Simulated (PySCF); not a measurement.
**Field gradients at the hydrogen positions**

Species: C5H14P2Si.
Geometry (GFN2-xTB, Å), atoms numbered from 1 in this order:
```
atom  x, y, z in Å
C1     2.6177    0.2084    1.1106
P2     1.7111    0.3496   -0.4946
C3     0.7605   -1.2465   -0.4036
C4    -0.3486   -1.2894   -1.4464
P5    -1.7318   -0.0563   -1.2733
Si6   -2.5390   -0.4904    0.7652
C7    -0.7802    1.5122   -0.9720
C8     0.3232    1.4484    0.0758
H9     1.9539   -0.0807    1.9246
H10    3.0773    1.1683    1.3399
H11    3.4066   -0.5343    1.0048
H12    1.4672   -2.0598   -0.6027
H13    0.3623   -1.3832    0.6061
H14    0.0821   -1.1334   -2.4420
H15   -0.8279   -2.2748   -1.4510
H16   -3.2085    0.7317    1.2131
H17   -1.6286   -0.8997    1.8457
H18   -3.4952   -1.5782    0.5720
H19   -0.3552    1.8162   -1.9354
H20   -1.5285    2.2634   -0.6949
H21    0.7374    2.4524    0.2205
H22   -0.0662    1.0955    1.0364
```

Level: PBE0/pcSseg-1 (PySCF, non-relativistic); Q(2H) = 0.00286 b; rigid geometry, the same for H and D, with no vibrational averaging.

Question: Rank these positions by the coupling χzz of a deuteron there, largest first.
A. H18 (Si–H hydrogen)
B. H22 (methylene hydrogen)
C. H17 (Si–H hydrogen)
D. H11 (methyl hydrogen)

Answer: D (213 kHz), B (202 kHz), A (111 kHz), C (107 kHz).

Give the electric field gradient Vzz (the principal value of largest size), its asymmetry and the 2H coupling at each hydrogen.

```json
{"atom": "H9", "bonded to": "C1", "bond length (Å)": "1.089", "Vzz (au)": "0.3138", "η": "0.00", "χzz (kHz)": "211"}
{"atom": "H10", "bonded to": "C1", "bond length (Å)": "1.089", "Vzz (au)": "0.3164", "η": "0.01", "χzz (kHz)": "213"}
{"atom": "H11", "bonded to": "C1", "bond length (Å)": "1.089", "Vzz (au)": "0.3164", "η": "0.01", "χzz (kHz)": "213"}
{"atom": "H12", "bonded to": "C3", "bond length (Å)": "1.096", "Vzz (au)": "0.3011", "η": "0.02", "χzz (kHz)": "202"}
{"atom": "H13", "bonded to": "C3", "bond length (Å)": "1.094", "Vzz (au)": "0.3006", "η": "0.03", "χzz (kHz)": "202"}
{"atom": "H14", "bonded to": "C4", "bond length (Å)": "1.096", "Vzz (au)": "0.2974", "η": "0.02", "χzz (kHz)": "200"}
{"atom": "H15", "bonded to": "C4", "bond length (Å)": "1.096", "Vzz (au)": "0.3001", "η": "0.03", "χzz (kHz)": "202"}
{"atom": "H16", "bonded to": "Si6", "bond length (Å)": "1.464", "Vzz (au)": "0.1645", "η": "0.01", "χzz (kHz)": "111"}
{"atom": "H17", "bonded to": "Si6", "bond length (Å)": "1.471", "Vzz (au)": "0.1591", "η": "0.01", "χzz (kHz)": "107"}
{"atom": "H18", "bonded to": "Si6", "bond length (Å)": "1.461", "Vzz (au)": "0.1658", "η": "0.01", "χzz (kHz)": "111"}
{"atom": "H19", "bonded to": "C7", "bond length (Å)": "1.096", "Vzz (au)": "0.2975", "η": "0.02", "χzz (kHz)": "200"}
{"atom": "H20", "bonded to": "C7", "bond length (Å)": "1.096", "Vzz (au)": "0.2995", "η": "0.03", "χzz (kHz)": "201"}
{"atom": "H21", "bonded to": "C8", "bond length (Å)": "1.096", "Vzz (au)": "0.3010", "η": "0.02", "χzz (kHz)": "202"}
{"atom": "H22", "bonded to": "C8", "bond length (Å)": "1.095", "Vzz (au)": "0.3005", "η": "0.04", "χzz (kHz)": "202"}
```

Average by the element that carries the hydrogen.

on C: 204 kHz over 11 positions, mean bond length 1.094 Å; on Si: 110 kHz over 3 positions, mean bond length 1.465 Å.

The structure is a single GFN2-xTB conformer in the gas phase; no vibrational or solvent corrections. GFN2-xTB bond lengths can be off by several hundredths of an ångström, more for odd bonds, and the gradients follow them. These gradients aren't converged with respect to the basis.

Time and hardware: the PBE0/pcSseg-1 NMR shielding run behind this (22 atoms in its input) needed 57 s of wall time on one thread (processor not recorded).
